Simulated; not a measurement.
A nudged elastic band was laid between two geometries of C3H10AlN (15 atoms, charge 0, multiplicity 1).

These are results of an electronic-structure code, RKS PBE-D4/def2-SVP, not measurements.

```json
{
 "movable images": "7",
 "climbing image": "yes",
 "spring": "5.0 eV/Å²",
 "optimiser": "quadratic models (default)",
 "start path": "IDPP",
 "force threshold": "0.05 eV/Å",
 "iteration limit": "60",
 "end points": "relaxed"
}
```

Image 0:

```xyz
15
Properties=species:S:1:pos:R:3
N -0.603 1.587 1.570
C -0.626 0.657 0.476
C 0.086 -0.664 0.781
C 0.147 -1.543 -0.482
Al 0.776 -0.314 -1.913
H 0.356 1.869 1.807
H -1.141 2.438 1.376
H -1.681 0.456 0.188
H -0.157 1.074 -0.500
H -0.421 -1.152 1.642
H 1.119 -0.429 1.126
H 0.812 -2.418 -0.326
H -0.859 -1.950 -0.724
H -0.045 -0.048 -3.269
H 2.214 0.387 -1.723
```

Image 8:

```xyz
15
Properties=species:S:1:pos:R:3
N -0.191 1.649 1.816
C -0.434 0.912 0.580
C 0.075 -0.528 0.681
C -0.117 -1.322 -0.620
Al 0.911 -0.700 -2.190
H -0.514 2.619 1.719
H -0.761 1.245 2.572
H -1.507 0.885 0.247
H 0.120 1.428 -0.240
H -0.449 -1.028 1.529
H 1.147 -0.488 0.971
H 0.187 -2.386 -0.472
H -1.196 -1.386 -0.891
H 0.482 -1.156 -3.668
H 2.225 0.207 -2.004
```

**Question.** Which bonds break or form, and what moves?

**Answer.** No bond is made or broken. The dihedral H6–N1–C2–H9 goes from -60 to 59°.

**Question.** Give the energies along the band, and the barrier.

**Answer.** The forces met the threshold. The highest image is number 5 of 0 to 8, 0.152 eV above the first end and 0.059 eV above the last; the last end lies 0.093 eV above the first. A vibrational analysis at the climbing image gives one clearly imaginary mode, 254i cm⁻¹: a first-order saddle point.

```
image  path coordinate (Å)  energy (eV)  dihedral H6–N1–C2–H9 (°)
    0                 0.00        0.000                       -60
    1                 0.42        0.010                       -57
    2                 0.83        0.031                       -50
    3                 1.25        0.073                       -34
    4                 1.67        0.128                       -14
    5                 2.08        0.152                         8
    6                 2.58        0.127                        34
    7                 3.08        0.098                        54
    8                 3.57        0.093                        59
```

**Question.** What is the geometry of the highest image?

**Answer.** 
```xyz
15
Properties=species:S:1:pos:R:3:forces:R:3
N -0.349 1.653 1.755 -0.01 0.00 -0.01
C -0.465 0.834 0.547 0.01 0.01 0.00
C 0.043 -0.602 0.743 0.00 0.00 0.00
C -0.073 -1.433 -0.544 0.00 0.01 0.00
Al 0.907 -0.662 -2.081 0.00 0.00 0.00
H 0.131 2.537 1.562 0.00 0.00 0.00
H -1.274 1.905 2.118 0.00 0.00 0.00
H -1.513 0.791 0.165 0.00 0.00 0.00
H 0.127 1.296 -0.286 0.00 0.00 0.00
H -0.521 -1.060 1.586 0.00 0.00 0.00
H 1.100 -0.545 1.085 0.00 0.00 0.00
H 0.330 -2.459 -0.377 0.00 0.00 0.00
H -1.140 -1.586 -0.824 0.00 0.00 0.00
H 0.342 -0.764 -3.582 0.00 0.00 0.00
H 2.333 0.043 -1.839 0.00 0.00 0.00
```

**Question.** What are the harmonic wavenumbers there?

**Answer.** 254i, 45, 99, 127, 197, 269, 393, 467, 525, 601, 670, 735, 749, 769, 911, 922, 1013, 1050, 1095, 1116, 1184, 1254, 1264, 1310, 1347, 1360, 1396, 1423, 1581, 1844, 1852, 2859, 2929, 2944, 2956, 2993, 3009, 3447, 3528 cm⁻¹.

The band took 8 iterations and roughly 2.7 core-minutes.

The run took 83 s on 2 threads of Intel(R) Xeon(R) 6975P-C (Granite Rapids) (shared host), peak memory 0.18 GiB.
